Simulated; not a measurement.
Reactions of AlFH$_{4}$SSi, SMILES `F[SiH]([AlH2])S`.

Gas-phase electronic energies from the program, PBE0-D4/def2-TZVP geometries. CCSD(T)/CBS adds triple-zeta CCSD(T) − MP2 to the extrapolated MP2 energy (def2 sets, frozen cores). This one scheme is used for every species. Double bonds are as drawn, so ΔE can hold a change between cis and trans. DFT in def2-TZVPP. def2 core potentials past Kr. For Ge, I, Sn outer-core shells are correlated without core-valence functions, which leaves a few kJ/mol of doubt a bond. Scalar relativity is left out up to krypton. Each species was taken in one conformer, which may not be the lowest. Close contacts that the SMILES don't draw, and that count in the energies: S···Al 2.53 Å in `F[SiH]([AlH2])S`.

| reaction | ωB97M-V (kcal/mol) | B2PLYP (kcal/mol) | CCSD/CBS(def2) (kcal/mol) |
| --- | --- | --- | --- |
| `F[SiH]([AlH2])S` + `FCS[SiH3]` → `FC[SiH](F)[AlH2]` + `[SiH3]SS` | 22.9 | 20.9 | 20.3 |
| `F[SiH]([AlH2])S` + `CC[Si]F` → `F[SiH](F)[AlH2]` + `CC[Si]S` | -1.5 | -4.8 | -5.2 |
| `F[SiH]([AlH2])S` + HI → `F[SiH](S)I` + `[AlH3]` | -19.8 | -20.5 | -21.8 |
| `F[SiH]([AlH2])S` + `N/C=[CH]/[SnH3]` → `[AlH2]/[CH]=[CH]/[SnH3]` + `N[SiH](F)S` | -27.2 | -28.2 | -29.9 |
| `F[SiH]([AlH2])S` + `F[Si](F)(F)[GeH3]` → `F[SiH](S)[GeH3]` + `F[Si](F)(F)[AlH2]` | 1.2 | -0.8 | -1.3 |

Q: Give the CCSD(T)/CBS values in the same order. (Estimate.)

A: Computed: 21.6, -4.4, -20.8, -28.6, -0.3 kcal/mol.

Largest T1 diagnostic: 0.013, for `CC[Si]S`.

Wall-clock times of runs on species here (2 to 11 atoms): PBE0-D4/def2-TZVPP single point (16 runs), 0.35 to 7.5 s each; wB97M-V/def2-TZVPP single point (16 runs), 1.2 to 22 s each; PBE0-D4/def2-TZVP relaxation (16 runs), 1.1 s to 4.6 min each; PBE0-D4/def2-TZVP vibrational analysis (13 runs), 3.6 s to 6.8 min each. They ran on 2 to 4 threads of various Arm Neoverse and Intel Xeon processors (where recorded). Some hosts were shared with other jobs. The program was a development build.
